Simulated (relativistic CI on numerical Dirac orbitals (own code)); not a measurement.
Radial parameters of Fl³⁶⁺

Computed by Dirac-Coulomb-Breit CI, separate exchange-only KLI orbitals for each configuration, a model potential for QED, unscaled Slater integrals (own radial code, finite nucleus).

Slater integrals F^k, G^k are unscaled and averaged over j, outside the closed core [Kr] 4d10 4f14; ζ comes from projecting the Hamiltonian with its Breit term on Σ l·s of the shell.

- 5s2.5p6.5d9.5f: ζ(5d) = 132570, F^2(5d,5f) = 190190, F^4(5d,5f) = 130380, G^1(5d,5f) = 234050, G^3(5d,5f) = 151360, G^5(5d,5f) = 111130, ζ(5f) = 24413 cm⁻¹; <r>(5d) = 0.5212, <r^2>(5d) = 0.3059, <r>(5f) = 0.55, <r^2>(5f) = 0.3431 (bohr units).
- 5s2.5p6.5d9.6s: ζ(5d) = 133190, G^2(5d,6s) = 55925 cm⁻¹; <r>(5d) = 0.5204, <r^2>(5d) = 0.305, <r>(6s) = 0.7283, <r^2>(6s) = 0.5894 (bohr units).
- 5s2.5p6.5d9.5g: ζ(5d) = 132550, F^2(5d,5g) = 190010, F^4(5d,5g) = 126990, G^2(5d,5g) = 160200, G^4(5d,5g) = 116850, G^6(5d,5g) = 89897, ζ(5g) = 2790.2 cm⁻¹; <r>(5d) = 0.5212, <r^2>(5d) = 0.3059, <r>(5g) = 0.5707, <r^2>(5g) = 0.3653 (bohr units).

Averages of the first 9 configurations, taken without configuration mixing, which lowers the lowest level and can move excited configurations by several eV; other configurations of the list can lie among them:

| Configuration | Parity | States | Average energy above the lowest level (eV) |
| --- | --- | --- | --- |
| 5s2.5p6.5d10 | even | 1 | 0.0 |
| 5s2.5p6.5d9.5f | odd | 140 | 236.6 |
| 5s2.5p6.5d9.6s | even | 20 | 269.3 |
| 5s2.5p6.5d9.5g | even | 180 | 466.9 |
| 5s2.5p5.5d10.5f | even | 84 | 537.4 |
| 5s2.5p6.5d9.6p | odd | 60 | 397.9 |
| 5s2.5p5.5d10.5g | odd | 108 | 768.1 |
| 5s.5p6.5d10.5f | odd | 28 | 837.4 |
| 5s2.5p6.5d9.6d | even | 100 | 528.5 |

The calculation behind this took 1.3 s of wall time on one thread of Arm Neoverse N1. The host was shared with other jobs, which can slow a run.
